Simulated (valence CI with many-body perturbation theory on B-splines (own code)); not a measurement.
The numbers below are computed, except where a source is named.
## Hs⁵⁺: magnetic and hyperfine properties of the levels

Level of theory: valence CI with perturbative core correlation (CI+MBPT): three valence electrons over a frozen Dirac-Fock core [Rn] 5f14, radial functions for each j: 9 s, 9 p, 10 d, 8 f, 5 g, 3 h, 1 i, with the one-electron correlation potential Σ1 (screened to all orders), the two-electron term Σ2, the three-electron term Σ3, Breit, model QED; selected single and double excitations, second order for the rest, scaled by the run's own slope (own B-spline code, finite nucleus).

No measured levels were compared; by estimate terms of the open shell hold to 2 to 4 % of their energy, and close levels can change places; different configurations can be misplaced against each other by 1,000 to 8,000 cm⁻¹. Core correlation moves these levels by up to 19000 cm⁻¹, and in measured spectra 5 to 20 % of such shifts remained as error; rates that hang on mixing are uncertain with them.

A/g_I is the dipole constant over the nuclear g factor μ/I (μ in nuclear magnetons, uniformly magnetised nucleus), B/Q the quadrupole constant per barn. Both hold the static response of the core; the bare values leave it out. Large factors of s and p1/2 electrons are usually good to 5 to 10 %; those of open d and f shells near neutrality can be off by tens of per cent, and small factors of p3/2, d and f electrons come from cancelling terms and can be off by a factor of two or in sign, in half-filled shells by more. B is blank for J = 1/2, where it vanishes, and for nearly pure S terms. Energies count from the lowest level.

Levels are named by their leading jj configuration (3d3/2^4 stands for four electrons in 3d with j = 3/2), which in mixed levels can hold well under half, so a name can repeat and another be missing. Letters in brackets count levels of one name in rising energy.

| Level | E (cm⁻¹) | g | A/g_I (MHz) | A/g_I bare | B/Q (MHz/b) | B/Q bare |
| --- | --- | --- | --- | --- | --- | --- |
| (6d3/2^3) J=3/2 | 0.0 | 0.628 | 3450 | 2660 | -2020 | -1790 |
| (6d3/2^2 6d5/2) J=5/2 [a] | 15243 | 1.049 | 665 | 1700 | -1210 | -1180 |
| (6d3/2^2 6d5/2) J=3/2 | 19934 | 1.220 | -2110 | 648 | -243 | -258 |
| (6d3/2^2 6d5/2) J=7/2 | 21898 | 1.099 | -165 | 1560 | 403 | -72.0 |
| (6d3/2^2 6d5/2) J=1/2 | 22858 | 1.695 | -910 | 767 |  |  |
| (6d3/2^2 6d5/2) J=9/2 | 23684 | 1.090 | -34.5 | 1920 | 1880 | 998 |
| (6d3/2^2 6d5/2) J=5/2 [b] | 36469 | 1.366 | 315 | 3140 | 2550 | 1820 |
| (6d3/2 6d5/2^2) J=7/2 [a] | 37827 | 1.054 | 507 | 1180 | -52.2 | -35.7 |
| (6d3/2 6d5/2^2) J=9/2 | 40638 | 1.134 | -198 | 1360 | 837 | 510 |
| (6d3/2^2 7s) J=3/2 | 40711 | 0.834 | -19300 | -15500 | -1080 | -849 |
| (6d3/2 6d5/2^2) J=1/2 | 42335 | 1.646 | 3850 | 6050 |  |  |
| (6d3/2^2 7s) J=5/2 | 44377 | 1.149 | 21600 | 21300 | 41.8 | 88.3 |
| (6d3/2 6d5/2^2) J=3/2 [a] | 45435 | 0.831 | -15300 | -13200 | -1110 | -901 |
| (6d3/2 6d5/2^2) J=11/2 | 48383 | 1.091 | 126 | 1550 | 4830 | 4150 |
| (6d3/2 6d5/2^2) J=5/2 [a] | 49563 | 1.117 | 1950 | 1980 | 2780 | 2530 |
| (6d3/2 6d5/2^2) J=7/2 [b] | 53082 | 1.118 | 721 | 2370 | 1400 | 989 |
| (6d3/2 6d5/2^2) J=5/2 [b] | 54135 | 1.072 | 1790 | 2770 | -57.2 | -176 |
| (6d5/2^3) J=3/2 | 59242 | 1.141 | -108 | 1870 | 734 | 770 |
| (6d5/2^3) J=9/2 | 61193 | 1.133 | 2030 | 2870 | 1050 | 992 |
| (6d3/2^2 7s) J=1/2 | 61273 | 2.484 | 131000 | 123000 |  |  |
| (6d3/2 6d5/2 7s) J=7/2 [a] | 63156 | 1.226 | 19200 | 18800 | 1140 | 668 |
| (6d3/2 6d5/2 7s) J=5/2 [a] | 69925 | 1.254 | 13200 | 13700 | -457 | -901 |
| (6d3/2 6d5/2 7s) J=3/2 [a] | 71706 | 1.595 | 32700 | 31200 | 1930 | 1500 |
| (6d3/2 6d5/2 7s) J=9/2 | 73070 | 1.265 | 18500 | 18400 | 3840 | 2830 |
| (6d3/2 6d5/2 7s) J=5/2 [b] | 73441 | 1.097 | 3370 | 4170 | 746 | 688 |
| (6d3/2 6d5/2^2) J=3/2 [b] | 74497 | 0.878 | -1160 | -601 | 1830 | 1680 |
| (6d3/2 6d5/2 7s) J=3/2 [b] | 80836 | 0.976 | -11000 | -9440 | -1320 | -1310 |
| (6d3/2 6d5/2 7s) J=7/2 [b] | 81988 | 0.963 | -15200 | -12400 | 4240 | 4050 |
| (6d5/2^3) J=5/2 | 82049 | 1.187 | 6570 | 7520 | -458 | -162 |
| (6d3/2 6d5/2 7s) J=1/2 | 89349 | 0.965 | -20600 | -20300 |  |  |
| (6d5/2^2 7s) J=9/2 | 91565 | 1.175 | 20100 | 18900 | 3760 | 3650 |
| (6d5/2^2 7s) J=5/2 | 96813 | 1.280 | 31200 | 29000 | -966 | -1020 |
| (6d5/2^2 7s) J=7/2 | 99246 | 1.080 | -17700 | -14700 | 2650 | 2290 |
| (6d5/2^2 7s) J=3/2 | 106160 | 1.137 | -18300 | -14200 | -274 | -142 |
| (6d3/2 7s^2) J=3/2 | 113140 | 0.888 | -9900 | -7890 | 1700 | 1420 |
| (6d3/2^2 7p1/2) J=5/2 | 115970 | 0.737 | 13400 | 12800 | 61.0 | -56.8 |
| (6d5/2^2 7s) J=1/2 | 118150 | 1.883 | 176000 | 159000 |  |  |
| (6d3/2^2 7p1/2) J=3/2 | 124140 | 0.742 | -6640 | -5520 | 185 | 347 |
| (6d5/2 7s^2) J=5/2 | 132280 | 1.200 | 1930 | 2900 | 2820 | 2450 |
| (6d3/2^2 7p1/2) J=1/2 | 135080 | 0.679 | 50000 | 46300 |  |  |

Timing: the run behind this needed 4.3 min on one thread of Intel Xeon at 2.3 GHz. The host was shared with other jobs.
